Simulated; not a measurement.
All-electron atom: Rf I in [Rn] 5f14 6d2 7s2. Method: scalar-relativistic Kohn-Sham, PBE, spin-polarised, spherical densities, finite nucleus; open shells are filled with parallel spins first (spin-orbit coupling, left out, can overturn this in heavy ions); Fermi nuclear charge, rms radius 5.95 fm (estimated from 0.836 A^(1/3) + 0.57 fm); computed with a radial shooting solver on a logarithmic mesh with Libxc functionals.

Normalised radial functions P(r) = r R(r), r in bohr:

```
   r/bohr * 6p up, o 7s down (the largest magnitude, 0.965, reaches the edge; | marks zero, & curves that meet)
 0.000919                             *o
 0.001256                             *o
 0.001729                             *o
 0.002381                             *o
 0.003279                             |&
  0.00448                             |&
 0.006169                             |o*
 0.008496                             |o*
   0.0117                             o  *
  0.01611                            o|   *
  0.02201                           o |    *
  0.03031                           o |    *
  0.04174                            o| *
  0.05749                           * |o
  0.07853                       *     |  o
   0.1082                       *     | o
   0.1489                            o|*
   0.2051                         o   |        *
   0.2825                             o     *
   0.3859                    *        |    o
   0.5314               *             |  o
   0.7318                        o    | *
    1.008                     o       |                     *
    1.377                             o                          *
    1.896                             |           o     *
    2.611                             |       *        o
    3.596                             | *            o
    4.952                             *        o
    6.765                             *   o
    9.316                             *o
```

6p up: eigenvalue -33.590 eV, 4 radial nodes at r = 0.0504, 0.143, 0.322, 0.708 bohr, <r> = 1.46 bohr, 90 % of the charge inside 2.12 bohr. 7s down: eigenvalue -5.241 eV, 6 radial nodes at r = 0.0121, 0.0514, 0.133, 0.288, 0.597, 1.36 bohr, <r> = 3.33 bohr, 90 % of the charge inside 4.95 bohr.

Time and hardware: the calculation behind this took 0.41 s of wall time on one thread (processor not recorded).
